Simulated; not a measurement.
Consider the atomization: `N=[C]1[AlH][CH]1F` → Al• + 2 C• + F• + 3 H• + N•.

Program: an electronic-structure code. Geometries: PBE0-D4/def2-TZVP. ΔE: electronic, gas phase. CBS: MP2 limit from def2 TZ/QZ plus the TZ coupled-cluster correction, frozen cores. This one scheme is used for every species, atoms too. Functionals use def2-TZVPP. HSE06 is defined as in plane-wave codes. Open shells (•) are unrestricted, without spin–orbit coupling. Spin–orbit coupling would lower the free atoms: a little for Al, C, F. One conformer a species, not always the lowest.

| level | ΔE (kJ/mol) | difference from CCSD(T)/CBS |
| --- | --- | --- |
| revPBE-D4 | 2875.5 | 58.1 |
| BLYP-D4 | 2876.2 | 58.8 |
| HSE06-D4 | 2859.9 | 42.5 |
| BHLYP-D4 | 2677.8 | -139.6 |
| BLYP | 2842.9 | 25.5 |
| BHLYP | 2659.3 | -158.1 |
| CCSD(T)/def2-SVP | 2633.1 | -184.3 |
| CCSD(T)/def2-TZVPP | 2719.3 | -98.1 |
| MP2/def2-QZVPP | 2869.4 | 52.0 |
| CCSD/CBS(def2) | 2743.7 | -73.7 |
| CCSD(T)/CBS | 2817.4 | 0 |

Largest T1 diagnostic among the species: 0.018.

From PBE to PBE0 (25 % exact exchange), in def2-TZVPP and without D4, ΔE moves by −116.3 kJ/mol: exact exchange takes away binding that semilocal exchange gives to molecules. In def2-TZVPP, CCSD(T) changes the Hartree–Fock value by +907.2 kJ/mol (the triples alone add +73.7 kJ/mol) and MP2 changes it by +998.8 kJ/mol; breaking electron pairs costs correlation energy, which Hartree–Fock lacks. Leaving LDA and LC-ωPBE aside and taking each functional with its dispersion term where it has one, the values, not all of them listed here, spread over 296.7 kJ/mol, from BHLYP-D4 to PBE-D4. LDA lies +428.9 kJ/mol from PBE without D4, its usual overbinding.

For atomizations the MP2-based limit and the directly extrapolated one differ by several kJ/mol either way, and by 10 to 25 for some Ge, Se and Sn compounds, so smaller differences from it don't rank the levels.

Wall times of runs on species here (8 atoms): revPBE-D4/def2-TZVPP single point, 2.5 s; LC-wPBE/def2-TZVPP single point, 3.3 s; PBE-D4/def2-TZVPP single point, 3.9 s; CCSD(T)/def2-SVP single point, 6.5 s; PBE0-D4/def2-TZVP relaxation, 63 s; PBE0-D4/def2-TZVP vibrational analysis, 2.7 min. They ran on 2 threads of Intel Xeon Platinum 8375C. The hosts were shared with other jobs. The program was a development build.
